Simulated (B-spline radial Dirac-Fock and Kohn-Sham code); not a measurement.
# Auger decay of the 4s hole in Sg⁶⁺

System: seaborgium as Sg⁶⁺, [Rn] 5f14 (predicted ground configuration).

The computed values come from an atomic code on a B-spline grid: one-electron (LDA, Dirac) transition rates at Dirac-Fock energies. Kinetic energies are configuration averages from the vacuum level; the two-hole energies are estimated from single-hole states.

```tsv
transition	kinetic energy (eV)	width (meV)	share (%)
N1-N3O1	42.12	719	5.1
N1-N2O6	91.40	1550	10.9
N1-N2O7	95.26	1680	11.8
N1-N2P3	98.88	261	1.8
N1-N3O2	140.1	935	6.6
N1-N3O3	285.9	571	4.0
N1-N4O1	391.3	354	2.5
N1-N3O4	430.5	435	3.1
N1-N3O5	452.4	536	3.8
N1-N5O1	482.0	483	3.4
N1-N6N7	764.7	339	2.4
N1-N7N7	791.7	304	2.1
N1-N6O1	942.6	426	3.0
N1-N7O1	968.0	545	3.8
N1-N6O3	1186.2	345	2.4
N1-N7O3	1211.7	327	2.3
```

Coster-Kronig rates are the weakest part of this model and often come out 1.5 to 2.5 times too large. The listed channels hold 69 % of the non-radiative rate. Summed by principal shells, of 14.2 eV in all: NNO 75.7 %, NNP 10.9 %, NNN 8.1 %, NOO 4.5 %, NOP 0.8 %.
